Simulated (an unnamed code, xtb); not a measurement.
# FGeH6NP+: which of two structures lies lower

Structure a is a singlet given by its coordinates and structure b is `[NH3+][GeH2][PH]F`, a singlet. Both are isolated ions in the gas phase, relaxed with PBE0-D3(BJ)/def2-SVP; the shapes shown needn't be the lowest conformers.

a (Å):

```json
{"atom": "F", "x (Å)": "-1.1405", "y (Å)": "-0.5983", "z (Å)": "-1.0725"}
{"atom": "Ge", "x (Å)": "-0.1079", "y (Å)": "-1.1903", "z (Å)": "0.2214"}
{"atom": "N", "x (Å)": "0.4494", "y (Å)": "-2.7750", "z (Å)": "-1.1482"}
{"atom": "P", "x (Å)": "1.7545", "y (Å)": "0.3837", "z (Å)": "-0.8089"}
{"atom": "H", "x (Å)": "1.4385", "y (Å)": "-3.0317", "z (Å)": "-1.2094"}
{"atom": "H", "x (Å)": "0.1269", "y (Å)": "-2.5010", "z (Å)": "-2.0825"}
{"atom": "H", "x (Å)": "-0.0577", "y (Å)": "-3.6316", "z (Å)": "-0.9023"}
{"atom": "H", "x (Å)": "3.0944", "y (Å)": "0.3883", "z (Å)": "-0.3505"}
{"atom": "H", "x (Å)": "1.3631", "y (Å)": "1.7166", "z (Å)": "-0.5383"}
{"atom": "H", "x (Å)": "1.9238", "y (Å)": "0.4342", "z (Å)": "-2.2149"}
```

Close contacts (Å): F1–Ge2 1.76, Ge2–N3 2.17, Ge2–P4 2.65, N3–H5 1.02, N3–H6 1.03, N3–H7 1.03, P4–H8 1.42, P4–H9 1.42, P4–H10 1.42.

b (Å):

```yaml
atoms:
  - { symbol: F, position_ang: [2.3399, -1.6970, 0.8493] }
  - { symbol: Ge, position_ang: [0.6493, 0.1513, -0.5507] }
  - { symbol: N, position_ang: [-0.4039, -1.3494, 0.2893] }
  - { symbol: P, position_ang: [2.6597, -1.0668, -0.6428] }
  - { symbol: H, position_ang: [-1.2107, -1.0218, 0.8314] }
  - { symbol: H, position_ang: [-0.7513, -2.0332, -0.3919] }
  - { symbol: H, position_ang: [0.2281, -1.8478, 0.9331] }
  - { symbol: H, position_ang: [-0.1289, 0.4243, -1.8370] }
  - { symbol: H, position_ang: [0.5023, 1.2057, 0.5486] }
  - { symbol: H, position_ang: [3.4206, 0.0692, -0.2166] }
```

Question: Which of the two would you expect CCSD(T)/def2-SVP + ΔMP2/def2-TZVPP electronic energies to favour?

Answer: Structure a; the calculation gives E(b) − E(a) = +68.4 kJ/mol.

How the difference moves with the method:

```csv
level,geometry,E(b) − E(a) (kJ/mol),departure from the last row (kJ/mol),"job, with rough time for the two"
GFN2-xTB,GFN2-xTB,+153.3,+84.9,optimisation
HF/STO-3G,GFN2-xTB,−27.0,−95.5,"single point, 0.3 s"
r2SCAN-D4/def2-SVP,GFN2-xTB,+92.6,+24.2,"single point, 1.9 s"
PBE0-D3(BJ)/def2-SVP,PBE0-D3(BJ)/def2-SVP,+85.2,+16.7,"optimisation, 34 s"
HF/def2-SVP,PBE0-D3(BJ)/def2-SVP,+83.5,+15.1,part of the CCSD(T) run
MP2/def2-SVP,PBE0-D3(BJ)/def2-SVP,+81.2,+12.8,part of the CCSD(T) run
CCSD(T)/def2-SVP,PBE0-D3(BJ)/def2-SVP,+82.7,+14.3,single point
CCSD(T)/def2-SVP + ΔMP2/def2-TZVPP,PBE0-D3(BJ)/def2-SVP,+68.4,,"single point, 19 s"
```

HF/STO-3G puts the two in the other order. The largest departure from CCSD(T)/def2-SVP + ΔMP2/def2-TZVPP is that of HF/STO-3G, 95.5 kJ/mol. The last row adds to CCSD(T) the change of the MP2 difference between the two basis sets, here −14.3 kJ/mol, a large step that makes the value less sure.

With harmonic frequencies from PBE0-D3(BJ)/def2-SVP (ideal gas, rigid rotor, one conformer each, 298.15 K, 1 atm): the zero-point term adds +2.5 kJ/mol; ΔH is +67.0 and ΔG +76.7 kJ/mol.

The correlated steps freeze 16 core orbitals; the filled d shell of Ge is correlated, in a basis made for valence electrons. Programs: unnamed code, xtb 6.7.1; the last row on 2 threads of Intel(R) Xeon(R) 6975P-C (Granite Rapids) on a shared host.
